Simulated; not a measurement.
All-electron atom: S+ in [Ne] 3s2 3p3.

Method: non-relativistic Kohn-Sham, OLYP, spin-unpolarised, spherical densities, point nucleus; computed with a radial shooting solver on a logarithmic mesh with Libxc functionals.

Energy parts (eV):
total: -10821.243
kinetic: 10808.389
electron-nucleus: -25583.153
Hartree: 4641.321
exchange-correlation: -687.800

Orbitals (lengths in bohr, moments of r in powers of bohr):
| orbital | occ. | eigenvalue (eV) | <r^2> |
|---|---|---|---|
| 1s | 2 | -2409.519 | 0.01273 |
| 2s | 2 | -223.0804 | 0.2735 |
| 2p | 6 | -169.0006 | 0.2435 |
| 3s | 2 | -27.4802 | 3.106 |
| 3p | 3 | -16.7492 | 4.244 |

The highest occupied level is 3p at -16.749 eV. Virial ratio -V/T = 2.00119.

Timing: the calculation behind this took 0.04 s on one thread (processor not recorded).
